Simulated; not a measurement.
Results of a calculation; reference values are marked as such.
The astatine ion At2+, configuration [Hg] 6p3. Code: a radial shooting solver on a logarithmic mesh with Libxc functionals. Model: Dirac Kohn-Sham, PBE, spin-unpolarised, spherical densities, finite nucleus; open shells fill j = l - 1/2 first; Fermi nuclear charge, rms radius 5.5391 fm.

X-ray form factor f0, the Fourier transform of the density (f0(0) = 83):

sin(theta)/lambda (1/angstrom),f0 (electrons)
0.05,82.039
0.1,79.423
0.15,75.770
0.2,71.710
0.25,67.663
0.3,63.825
0.4,56.936
0.5,51.023
0.6,45.974
0.8,37.976
1,31.859
1.25,25.823
1.5,21.275
2,15.940

The run behind this took 0.23 s (wall time) on one thread (processor not recorded).
